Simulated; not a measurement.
All-electron atom: the copper ion Cu23+ in 1s1.5 2s2 2p2.5 (fractional occupations, a model configuration). Method: non-relativistic Kohn-Sham, PBE, spin-polarised, spherical densities, point nucleus; open shells are filled with parallel spins first; computed with a radial shooting solver on a logarithmic mesh with Libxc functionals.

Local quantities along the radius. ELF = 1/(1 + alpha^2) is the electron localisation function; alpha = (tau - tau_W)/tau_unif compares the Pauli kinetic energy density with that of the uniform gas (summed over spins); s = |grad rho|/(2 (3 pi^2)^(1/3) rho^(4/3)) is the reduced gradient; -r V(r) is the screened charge that the Kohn-Sham potential of spin up presents (atomic units).

r (bohr),ELF,alpha,s,-r V(r)
0.002982,1.000,0.01125,0.4225,28.89
0.003336,1.000,0.01157,0.4254,28.87
0.003701,1.000,0.01190,0.4285,28.85
0.00414,1.000,0.01232,0.4322,28.83
0.00463,1.000,0.01281,0.4364,28.81
0.005138,1.000,0.01333,0.4408,28.78
0.005747,1.000,0.01400,0.4461,28.75
0.006377,1.000,0.01472,0.4517,28.72
0.007132,1.000,0.01563,0.4584,28.68
0.007978,1.000,0.01673,0.4661,28.64
0.008852,1.000,0.01794,0.4741,28.59
0.009901,1.000,0.01953,0.4840,28.54
0.01107,1.000,0.02147,0.4952,28.48
0.01229,0.999,0.02369,0.5070,28.42
0.01374,0.999,0.02668,0.5216,28.35
0.01525,0.999,0.03018,0.5370,28.27
0.01706,0.999,0.03500,0.5561,28.18
0.01908,0.998,0.04134,0.5780,28.09
0.02117,0.998,0.04912,0.6015,27.99
0.02368,0.996,0.06044,0.6305,27.88
0.02628,0.994,0.07489,0.6614,27.76
0.02939,0.991,0.09680,0.6997,27.62
0.03287,0.984,0.1287,0.7436,27.48
0.03648,0.971,0.1723,0.7896,27.34
0.0408,0.944,0.2426,0.8441,27.17
0.04563,0.890,0.3509,0.9016,27.00
0.05063,0.798,0.5035,0.9530,26.82
0.05664,0.642,0.7474,0.9959,26.63
0.06284,0.470,1.063,1.009,26.44
0.07029,0.314,1.477,0.9700,26.23
0.07862,0.223,1.864,0.8596,26.01
0.08724,0.194,2.037,0.7019,25.80
0.09758,0.217,1.897,0.5213,25.59
0.1091,0.307,1.501,0.3893,25.39
0.1211,0.451,1.103,0.3358,25.21
0.1355,0.624,0.7756,0.3449,25.02
0.1503,0.750,0.5778,0.3966,24.84
0.1681,0.832,0.4489,0.4834,24.64
0.188,0.876,0.3765,0.5957,24.45
0.2086,0.895,0.3424,0.7247,24.28
0.2334,0.901,0.3317,0.8987,24.10
0.259,0.895,0.3431,1.107,23.95
0.2896,0.873,0.3810,1.407,23.79
0.324,0.828,0.4553,1.827,23.66
0.3595,0.751,0.5760,2.387,23.57
0.4021,0.607,0.8047,3.285,23.52
0.4497,0.397,1.233,4.700,23.49
0.499,0.199,2.006,6.824,23.43
0.5582,0.066,3.777,10.71,23.34
0.6193,0.017,7.594,17.12,23.25
0.6927,0.003,18.39,30.19,23.16
0.7748,0.000,51.80,57.20,23.10
0.8597,0.000,157.6,111.3,23.06

On this mesh the ELF has minima near r = 0.087 bohr, which separate the shells, and maxima near 0.23 (0.90).

The run behind this took 0.06 s (wall time) on one thread (processor not recorded).
